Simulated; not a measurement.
Relative stability

The two ends of one reaction step of CH10OSi2, singlet (PBE0-D4/def2-TZVP).

A:

```csv
atom,x (Å),y (Å),z (Å)
Si1,-0.4280,0.1895,0.3078
H2,0.2522,1.5147,0.2857
O3,-1.8483,0.2752,1.1278
C4,-2.8972,1.1288,0.7354
H5,-0.6532,-0.2404,-1.1008
H6,0.4031,-0.8063,1.0239
H7,2.1899,0.0368,-1.0322
Si8,2.9483,-1.2304,-0.8573
H9,-3.2609,0.8830,-0.2694
H10,-3.7209,1.0060,1.4405
H11,-2.5857,2.1800,0.7458
H12,2.0462,-2.3827,-1.1023
H13,3.4844,-1.2958,0.5247
H14,4.0700,-1.2584,-1.8298
```

B:

```xyz
14
angstrom
Si -0.2998 -1.0999 0.0438
H 1.5832 2.7603 -0.3233
O -0.7398 0.4833 0.1796
C -2.0623 0.8748 0.4715
H -1.0963 -1.7680 -1.0292
H -0.5952 -1.8301 1.3134
H 1.0204 2.2836 -0.1988
Si 1.9854 -1.1497 -0.4464
H -2.7618 0.5218 -0.2950
H -2.3866 0.4900 1.4453
H -2.0985 1.9651 0.4993
H 2.4136 -2.5704 -0.5687
H 2.7716 -0.5061 0.6385
H 2.2659 -0.4546 -1.7301
```

Program: an electronic-structure code. Basis: def2-TZVPP. Cores are frozen in the correlated methods. B3LYP uses VWN-RPA correlation.

(1) Which structure is lower at CCSD(T), and by how much? (To be estimated.)

The T1 diagnostic stays at or below 0.012.

Answers

(1) Computed: A, by 6.66 kcal/mol (electronic energy, against the other). By their contacts, A is a complex of CH₆OSi ([CH3][O][SiH3]) + SiH₄ and B is a complex of CH₈OSi₂ ([CH3][O][SiH2][SiH3]) + H₂.

All methods give the same order:

```csv
method,E(B) − E(A) (kcal/mol)
SPW92,3.77
PBE-D4,2.46
BLYP-D4,4.74
r2SCAN-D4,4.58
B97M-V,5.37
PBE0-D4,3.98
B3LYP-D4,5.90
r2SCAN0-D4,5.56
BHLYP-D4,7.74
CAM-B3LYP-D4,7.30
wB97X-V,6.15
wB97M-V,7.17
B2PLYP,7.04
PBE-QIDH,5.88
RPA on PBE,7.44
HF,11.84
MP2,6.72
CCSD,7.64
CCSD(T),6.66
```

Labels in which every atom is bracketed show which atoms are joined, not bond orders.

For scale, one of the runs: CCSD(T)/def2-TZVPP, 286 basis functions, launched by `dft run in.yaml --threads 8 --pin off --events-out ev --progress --plain --max-ram 19148MiB`. Time: 37 s of wall clock on 8 CPU threads of an Intel Xeon 6975P-C; the host was shared. Peak host memory: 8.8 GiB.
